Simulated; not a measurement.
Problem. Ionisation of the neptunium ion Np2+, [Rn] 5f5, to [Rn] 5f4 as the strength of local exchange is varied. All-electron calculation, scalar-relativistic Kohn-Sham, Slater X-alpha exchange (alpha = 2/3 is LDA exchange), no correlation, spin-polarised, spherical densities, finite nucleus; open shells are filled with parallel spins first (spin-orbit coupling, left out, can overturn this in heavy ions); Fermi nuclear charge, rms radius 5.7436 fm. Program: a radial shooting solver on a logarithmic mesh with Libxc functionals.

| alpha | E(Np2+) (hartree) | exchange (hartree) | IE (eV) | -e of the level emptied (eV) | <r> of it (bohr) |
|---|---|---|---|---|---|
| 0.667 | -28723.9987 | -457.2305 | 20.330 | 14.152 (5f) | 1.451 |
| 0.696 | -28744.0475 | -477.4562 | 20.964 | 14.711 (5f) | 1.436 |
| 0.742 | -28775.8789 | -509.5966 | 21.993 | 15.626 (5f) | 1.413 |
| 0.918 | -28898.0056 | -633.2277 | 26.184 | 19.425 (5f) | 1.338 |
| 0.96 | -28927.2283 | -662.8846 | 27.240 | 20.397 (5f) | 1.322 |
| ? | -28841.7333 | -576.1997 | 24.207 | 17.620 (5f) | 1.370 |

Which alpha was used in the last row?

Solution. alpha = 0.837. NIST Atomic Spectra Database: 19.7 +/- 0.4 eV (semi-empirical). The central value is not met in this range of alpha. Open shells are spherical and high-spin; term and fine-structure splittings are not resolved. Spin-orbit splitting is averaged out at the scalar-relativistic level.

Run times: 12 timed runs behind this took 0.39 to 0.43 s of wall time each (median 0.41 s), on one thread (processor not recorded).
